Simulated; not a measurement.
Consider the ligand exchange at the Si–N bond: `C[SiH2]NCF` + `N[SiH2]F` → `C[SiH2]N[SiH2]F` + `NCF`.

Gas-phase electronic energies from the program, PBE0-D4/def2-TZVP geometries. CBS: MP2 limit from def2 TZ/QZ plus the TZ coupled-cluster correction, frozen cores. DFT in def2-TZVPP. One conformer a species, not always the lowest.

`C[SiH2]NCF`:

```xyz
13

C     0.393   -0.344    1.712
Si   -0.579   -0.975    0.253
N    -0.725    0.290   -0.932
C     0.329    1.129   -1.321
F     1.268    0.487   -2.145
H     1.430   -0.135    1.442
H    -0.051    0.565    2.124
H     0.406   -1.104    2.497
H     0.074   -2.209   -0.269
H    -1.973   -1.334    0.629
H    -1.425    0.169   -1.649
H    -0.035    1.985   -1.894
H     0.887    1.476   -0.448
```

`N[SiH2]F`:

```xyz
7

N     0.694    0.485   -0.617
Si   -0.375   -0.250    0.475
F    -1.492   -1.179   -0.205
H     1.452   -0.022   -1.043
H     0.431    1.291   -1.160
H    -1.115    0.814    1.188
H     0.405   -1.140    1.362
```

`C[SiH2]N[SiH2]F`:

Z-matrix (Å, degrees):
```
C
Si 1 1.864
H 1 1.093 2 110.6
H 1 1.092 2 110.8 3 120.2
H 1 1.093 2 111.1 3 -119.6
N 2 1.738 1 112.9 3 -179.7
H 2 1.489 1 109.0 3 58.6
H 2 1.486 1 110.6 3 -61.7
Si 6 1.704 2 128.1 1 105.5
H 6 1.011 2 115.9 1 -66.1
F 9 1.604 6 112.6 2 -84.8
H 9 1.481 6 109.4 2 157.8
H 9 1.478 6 109.2 2 32.9
```

`NCF`:

Cartesian coordinates in Å:
```
N 0.517 -0.264 -0.679
C -0.070 0.196 0.509
F -1.475 0.193 0.483
H 0.287 -1.226 -0.883
H 0.295 0.316 -1.476
H 0.219 -0.443 1.345
H 0.227 1.229 0.701
```

```
          species  PBE-D4 energy (Eh)
     `C[SiH2]NCF`          -524.83222
       `N[SiH2]F`          -446.35210
`C[SiH2]N[SiH2]F`          -776.21122
            `NCF`          -194.97814
```

(1) Work out ΔE.

Largest T1 diagnostic among the species: 0.011.

## Answers

(1) ΔE = (-776.21122) + (-194.97814) − (-524.83222) − (-446.35210) = -0.00504 Eh = -13.2 kJ/mol. CCSD(T)/CBS gives -13.8 kJ/mol.

Wall-clock times of runs on species here (7 to 13 atoms): PBE-D4/def2-TZVPP single point (4 runs), 1.1 to 3.3 s each on 2 to 4 threads; PBE0-D4/def2-TZVPP single point (4 runs), 1.1 to 3.9 s each on 2 to 4 threads; PBE0-D4/def2-TZVP relaxation (4 runs), 8 to 48 s each on 2 to 4 threads; PBE0-D4/def2-TZVP vibrational analysis (2 runs), 32 to 43 s each on 2 threads; CCSD(T)/def2-TZVPP single point (4 runs), 13 s to 4.9 min each on 2 to 4 threads. They ran on Arm Neoverse V1 or Arm Neoverse V2 (where recorded). Some hosts were shared with other jobs. The program was a development build.
